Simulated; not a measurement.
Task: All-electron atom: Bh3+ in [Rn] 5f14 6d4. Method: Dirac Kohn-Sham, PBE, spin-unpolarised, spherical densities, point nucleus; open shells are shared between the two j in proportion to 2j + 1; computed with a radial shooting solver on a logarithmic mesh with Libxc functionals. Some entries of the table are withheld. Estimate them.

orbital,occ.,eigenvalue (hartree),r(max) (bohr)
1s1/2,2,-6254.566,0.005883
2s1/2,2,-1243.870,0.03761
2p1/2,2,(1),0.02535
2p3/2,4,(2),0.03652
3s1/2,2,-329.2960,0.1077
3p1/2,2,-311.2662,0.09868
3p3/2,4,-237.1935,0.1205
3d3/2,4,-211.1421,0.09143
3d5/2,6,-197.8337,0.09686
4s1/2,2,-92.10774,0.2386
4p1/2,2,-83.71576,0.2337
4p3/2,4,-63.00775,0.2740
4d3/2,4,-50.51967,0.2601
4d5/2,6,-47.03497,0.2707
4f5/2,6,-30.60099,0.2230
4f7/2,8,-29.59659,0.2275
5s1/2,2,-23.37359,0.4792
5p1/2,2,-19.79284,0.4865
5p3/2,4,-14.10296,0.5642
5d3/2,4,-9.05187,0.5884
5d5/2,6,-8.23163,0.6113
6s1/2,2,-4.63656,0.9751
6p1/2,2,(3),1.039
5f5/2,6,-2.44655,0.6806
6p3/2,4,(4),1.244
5f7/2,8,-2.29626,0.6946
6d3/2,1.6,-1.17914,1.554
7s1/2,0,-1.14709,2.251
6d5/2,2.4,-1.10048,1.640
7p1/2,0,-0.88024,2.578
7p3/2,0,-0.72976,3.088

Result: 
(1) 2p1/2 eigenvalue (hartree): -1203.399
(2) 2p3/2 eigenvalue (hartree): -893.9491
(3) 6p1/2 eigenvalue (hartree): -3.46452
(4) 6p3/2 eigenvalue (hartree): -2.43268

Timing: the run behind this took 0.3 s of wall time on one thread (processor not recorded).
